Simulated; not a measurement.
A set of 12 reactions (ligand exchange), with CCSD(T)/CBS values in kJ/mol:

| reaction | ΔE |
| --- | --- |
| `[SH][Al]([Cl])[Br]` + H₂S → `[SH][Al]([SH])[Br]` + HCl | 47.5 |
| `[AlH2][SiH2][SiH2]Cl` + `C[SiH2]N` → `C[SiH2]N[SiH2]Cl` + `[AlH2][SiH3]` | -44.6 |
| `[CH3][Al]([AlH2])[SiH3]` + `NC(O)=S` → `NC(=S)[O][AlH2]` + `[CH3][AlH][SiH3]` | -105.2 |
| `O[B](F)[AlH][F]` + HBr → `OB(F)Br` + `[F][AlH2]` | -99.9 |
| `[AlH2][BH]Cl` + `C=N` → `C=[N][AlH2]` + `BCl` | -109.3 |
| `BO[CH2][GeH3]` + `NC1=C[SiH2]1` → `[GeH3][NH]C1=C[SiH2]1` + `BOC` | -37.6 |
| `CC[N]([GeH3])[SiH2]Cl` + `O=C[SeH]` → `O=C[Se][GeH3]` + `CCN[SiH2]Cl` | -57.5 |
| `COB(F)F` + CH₃OH → `COB(F)OC` + H–F | 8.6 |
| `[SnH3][CH2][SnH3]` + `NCF` → `FC[NH][SnH3]` + `[CH3][SnH3]` | -4.4 |
| `BC(=O)O` + `O[SiH2]S[SiH3]` → `BO[SiH2]S[SiH3]` + `O=CO` | -132.5 |
| `CC1=CC(C(F)(F)F)=[O+][Ti-]([CH3])([F])([F])[O]1` + H–F → `CC1=CC(C(F)(F)F)=[O+][Ti-]([F])([F])([F])[O]1` + CH₄ | -178.7 |
| `O=C[SiH](F)[SiH3]` + `[CH3][AlH][SiH2]S` → `[CH3][AlH][SiH2]S[SiH3]` + `O=C[SiH2]F` | -83.8 |

Calculated with an electronic-structure code (gas phase, PBE0-D4/def2-TZVP geometries, no zero-point term in ΔE). CCSD(T)/CBS is the MP2 limit (def2-TZVPP, def2-QZVPP) plus CCSD(T) − MP2 in def2-TZVPP, frozen cores. This one scheme is used for every species. DFT in def2-TZVPP. B3LYP here is the variant with VWN-RPA as its local correlation; programs differ in this. def2 core potentials past Kr. For Br, Ge, Se, Sn, Ti outer-core shells are correlated without core-valence functions, which leaves a few kJ/mol of doubt a bond. Scalar relativity is left out up to krypton. One conformer a species, not always the lowest. Close contacts that the SMILES don't draw, and that count in the energies: Cl···Al 2.53 Å in `[AlH2][SiH2][SiH2]Cl`; H···Al 1.98 Å in `[CH3][AlH][SiH2]S[SiH3]`.

Task: Give the mean, mean absolute and largest difference (level minus CCSD(T)/CBS, kJ/mol) for: r2SCAN-D4, PBE0-D4, ωB97M-V, B2PLYP, r2SCAN, PBE0, B3LYP, MP2/def2-TZVPP, CCSD(T)/def2-TZVPP, HF/def2-QZVPP, SCS-MP2/def2-QZVPP, HF/CBS(def2), MP2/CBS(def2), CCSD/CBS(def2). (Best estimate.)

Result: The calculation gave: 
```
             level  mean  mean absolute  largest
         r2SCAN-D4  -1.5            6.6    -26.2
           PBE0-D4   3.3            6.7     18.9
           ωB97M-V  -2.1            4.2    -12.6
            B2PLYP  -3.2            6.3    -22.2
            r2SCAN  -1.3            7.4    -28.0
              PBE0   3.8            8.7     20.4
             B3LYP  -1.1            8.9    -24.7
    MP2/def2-TZVPP  -4.6            5.5    -12.2
CCSD(T)/def2-TZVPP  -0.3            2.3     -7.9
     HF/def2-QZVPP  -7.2           15.1    -36.1
SCS-MP2/def2-QZVPP  -4.2            5.4    -11.6
      HF/CBS(def2)  -7.3           15.2    -36.3
     MP2/CBS(def2)  -4.3            5.3    -13.0
    CCSD/CBS(def2)   0.0            1.7     -5.4
```

The largest T1 diagnostic in the set is 0.020, for `CC1=CC(C(F)(F)F)=[O+][Ti-]([F])([F])([F])[O]1` (customary mark 0.02).

CCSD(T)/CBS is a level of theory with its own doubt, and the functionals carry their triple-zeta basis error, so these figures describe this set and don't rank the functionals.

Wall times of runs on species here (2 to 21 atoms): PBE0-D4/def2-TZVPP single point (47 runs), 0.15 to 9.5 s each on 2 to 11 threads, plus one NVIDIA H100 GPU for 3 of the runs; B97M-V/def2-TZVPP single point (38 runs), 0.45 to 17 s each on 2 to 11 threads, plus one NVIDIA H100 GPU for 3 of the runs; CCSD(T)/def2-QZVPP single point (11 runs), 0.75 s to 8 min each on 2 to 4 threads, plus one NVIDIA H100 GPU for one of the runs; MP2/def2-QZVPP single point (36 runs), 3.7 to 55 s each on 2 to 11 threads, plus one NVIDIA H100 GPU for 3 of the runs; PBE0-D4/def2-TZVP relaxation (47 runs), 0.6 s to 2.4 min each on 2 to 11 threads, plus one NVIDIA H100 GPU for 3 of the runs; PBE0-D4/def2-TZVP vibrational analysis (36 runs), 1.2 s to 6.9 min each on 2 to 4 threads, plus one NVIDIA H100 GPU for one of the runs. They ran on various AMD EPYC, Arm Neoverse and Intel Xeon processors (where recorded). Some hosts and some GPUs were shared, so the times are rough. The program was a development build.
